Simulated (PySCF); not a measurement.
A survey of $^{29}$Si NMR shifts

No relativistic terms, a single conformation, isolated molecule, rapidly exchanging positions averaged. Shieldings: GIAO PBE0/pcSseg-1; GFN2-xTB geometry; PySCF 2.14.0 with density-fitted response routines.

Shieldings were converted by a linear fit to measured shifts: $^{29}$Si: δ = 279.94 − 0.822σ (rms 8.9 ppm, 72 shifts, 25.8 ppm with the 6 outliers that the fit left out vs TMS, solution or neat liquid). Occasional misses reach two or three times the rms, and more in compound classes unlike the fitted ones.

Q: Give the $^{29}$Si shifts of `[SiH3]C[Si@@H](S)N([SiH3])[SiH3]`, `CO[Si@@H](O[SiH3])[SiH2]Cl`, `C[SiH2]CO/C([SiH3])=C\[SiH2]F`, `C[SiH2]O[Si@@H](C)OC(C)C`, `C[SiH2]P1N(C)CCN1C`, `CC[Si@H](Cl)[SiH2][SiH2]NC`.

A: 
| compound | environment | δ (ppm) |
| --- | --- | --- |
| [SiH3:1][CH2:2][Si@@H:3]([SH:4])[N:5]([SiH3:6])[SiH3:7] | Si3: silicon bonded to C, N, S, H | -3.5 |
| [SiH3:1][CH2:2][Si@@H:3]([SH:4])[N:5]([SiH3:6])[SiH3:7] | Si6/7: silicon bonded to N, 3 H (×2) | -51.2 |
| [SiH3:1][CH2:2][Si@@H:3]([SH:4])[N:5]([SiH3:6])[SiH3:7] | Si1: silicon bonded to C, 3 H | -71.0 |
| [CH3:1][O:2][Si@@H:3]([O:4][SiH3:5])[SiH2:6][Cl:7] | Si3: silicon bonded to 2 O, Si, H | -30.7 |
| [CH3:1][O:2][Si@@H:3]([O:4][SiH3:5])[SiH2:6][Cl:7] | Si5: silicon bonded to O, 3 H | -41.2 |
| [CH3:1][O:2][Si@@H:3]([O:4][SiH3:5])[SiH2:6][Cl:7] | Si6: silicon bonded to Cl, Si, 2 H | -46.9 |
| [CH3:1][SiH2:2][CH2:3][O:4]/[C:5]([SiH3:6])=[CH:7]\[SiH2:8][F:9] | Si8: silicon bonded to C, F, 2 H | -18.9 |
| [CH3:1][SiH2:2][CH2:3][O:4]/[C:5]([SiH3:6])=[CH:7]\[SiH2:8][F:9] | Si2: silicon bonded to 2 C, 2 H | -43.0 |
| [CH3:1][SiH2:2][CH2:3][O:4]/[C:5]([SiH3:6])=[CH:7]\[SiH2:8][F:9] | Si6: silicon bonded to C, 3 H | -65.0 |
| [CH3:1][SiH2:2][O:3][Si@@H:4]([CH3:5])[O:6][CH:7]([CH3:8])[CH3:9] | Si2: silicon bonded to C, O, 2 H | -27.8 |
| [CH3:1][SiH2:2][O:3][Si@@H:4]([CH3:5])[O:6][CH:7]([CH3:8])[CH3:9] | Si4: silicon bonded to C, 2 O, H | -33.8 |
| C[SiH2]P1N(C)CCN1C | silicon bonded to C, P, 2 H | -90.4 |
| [CH3:1][CH2:2][Si@H:3]([Cl:4])[SiH2:5][SiH2:6][NH:7][CH3:8] | Si3: silicon bonded to C, Cl, Si, H | -3.5 |
| [CH3:1][CH2:2][Si@H:3]([Cl:4])[SiH2:5][SiH2:6][NH:7][CH3:8] | Si6: silicon bonded to N, Si, 2 H | -44.6 |
| [CH3:1][CH2:2][Si@H:3]([Cl:4])[SiH2:5][SiH2:6][NH:7][CH3:8] | Si5: silicon bonded to 2 Si, 2 H | -123.0 |

Run times: 6 timed runs behind this (PBE0/pcSseg-1 NMR shielding; inputs of 16 to 25 atoms) took 54 s to 3 min of wall time each (median 74 s), on one thread of various Arm Neoverse and Intel Xeon processors (where recorded). Some hosts were shared with other jobs.
